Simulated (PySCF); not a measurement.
Order these species by their calculated properties.

Each SMILES stands for a single optimised conformer of the isolated species, non-relativistic unless stated. Electronic properties by PySCF.

Dipoles, sizes and rotational constants follow the conformer. The torsions of the flexible species, by atom-mapped SMILES:
- `[CH:1]#[C:2][CH2:3][C@@H:4]1[CH2:5][CH2:6][O:7]1`: C2–C3–C4–C5 -72°
- `[CH3:1][C:2](=[O:3])[NH:4][BH2-:5][S+:6]([CH3:7])[CH3:8]`: C1–C2–N4–B5 -176°, C2–N4–B5–S6 -53°, N4–B5–S6–C7 -153°
- `[CH3:1][O:2][C:3]1=[CH:4][CH2:5][CH:6]=[CH:7]1`: C1–O2–C3–C4 0°
- `[OH:1][CH2:2][CH:3]1[CH:4]=[CH:5][CH:6]=[CH:7]1`: O1–C2–C3–C4 55°, H–O1–C2–C3 42°
- `[CH3:1][CH:2]=[C:3]=[CH:4][C:5]([CH3:6])=[O:7]`: C3–C4–C5–C6 2°
- `[O:1]=[CH:2][O:3]/[CH:4]=[CH:5]/[F:6]`: O1–C2–O3–C4 0°, C2–O3–C4–C5 0°
- `[CH3:1][CH2:2][c:3]1[cH:4][cH:5][c:6]([OH:7])[c:8]([O:9][CH3:10])[cH:11]1`: C1–C2–C3–C4 90°, C6–C8–O9–C10 180°, H–O7–C6–C5 180°
- `[O:1]=[C:2]([OH:3])/[CH:4]=[CH:5]\[F:6]`: O1–C2–C4–C5 179°, H–O3–C2–O1 0°

**Question.** Rank by HOMO energy, highest first (B3LYP/def2-SVPD at PBE0-D3(BJ)/def2-SVP geometries).
A. `C#CC[C@@H]1CCO1`
B. `CC(=O)N[BH2-][S+](C)C`
C. `COC1=CCC=C1`
D. `O=CO/C=C/F`
E. `CC=C=CC(C)=O`
F. `OCC1C=CC=C1`
G. `[OH][Zn][OH]`

**Answer.** C (-5.81 eV), F (-6.39 eV), B (-6.62 eV), E (-6.92 eV), A (-7.11 eV), D (-7.34 eV), G (-8.00 eV).

**Question.** Give the two extremes of that set in hartree.

**Answer.** `[OH][Zn][OH]`: -0.294 Eh; `COC1=CCC=C1`: -0.213 Eh.

**Question.** Rank by lowest singlet excitation, highest first (TDDFT B3LYP/def2-SVPD at PBE0-D3(BJ)/def2-SVP geometries).
A. `[OH][Zn][OH]`
B. `C(C)(C=C=CC)=O`
C. `C#CC[C@@H]1CCO1`
D. `COC1=CCC=C1`
E. `O=CO/C=C/F`

**Answer.** C (6.48 eV), E (5.59 eV), A (5.09 eV), D (4.84 eV), B (3.77 eV).

**Question.** Rank by electronic spatial extent ⟨r²⟩ about the centre of nuclear charge, highest first (B3LYP/def2-SVPD at PBE0-D3(BJ)/def2-SVP geometries).
A. `COC1=CCC=C1`
B. `C#CC[C@@H]1CCO1`
C. `O=CO/C=C/F`
D. `CCc1ccc(O)c(OC)c1`

**Answer.** D (2031 bohr²), B (869 bohr²), A (780 bohr²), C (599 bohr²).

**Question.** Rank by smallest rotational constant, highest first (PBE0-D3(BJ)/def2-SVP).
A. `CCC1=CC(OC)=C(O)C=C1`
B. `O=C1C[C@@H](F)O1`
C. `O=C(/C=C\F)O`
D. `O=C1CO[C@H]1F`
E. `O=CO/C=C/F`
F. `[OH][Zn][OH]`

**Answer.** F (4.555 GHz), D (2.567 GHz), B (2.435 GHz), C (1.976 GHz), E (1.777 GHz), A (0.568 GHz).

**Question.** Rank by vertical ionisation energy, lowest first (ΔSCF B3LYP/def2-SVPD at PBE0-D3(BJ)/def2-SVP geometries).
A. `C#CC[C@@H]1CCO1`
B. `O=CO/C=C/F`
C. `COC1=CCC=C1`
D. `CC=C=CC(C)=O`
E. `OCC1C=CC=C1`

**Answer.** C (7.94 eV), E (8.58 eV), D (9.03 eV), A (9.22 eV), B (9.90 eV).

**Question.** Rank by static isotropic polarisability, lowest first (B3LYP/def2-SVPD at PBE0-D3(BJ)/def2-SVP geometries).
A. `CCc1ccc(O)c(OC)c1`
B. `COC1=CCC=C1`
C. `O=CO/C=C/F`
D. `[OH][Zn][OH]`

**Answer.** D (32.0 au), C (45.7 au), B (74.6 au), A (118.5 au).

**Question.** By how much do the two ends of that ranking differ?

**Answer.** By 86.5 au, between `CCc1ccc(O)c(OC)c1` and `[OH][Zn][OH]`.

Wall times with 5 to 23 atoms in the input: PBE0-D3(BJ)/def2-SVP geometry optimisation (6 runs), 9.6 s to 3.8 min each; TDDFT B3LYP/def2-SVPD (8 runs), 6.2 s to 15 min each. They ran on one thread of various Arm Neoverse and Intel Xeon processors (where recorded). Each time covers all that its run computed. Some hosts were shared, so the times are rough.
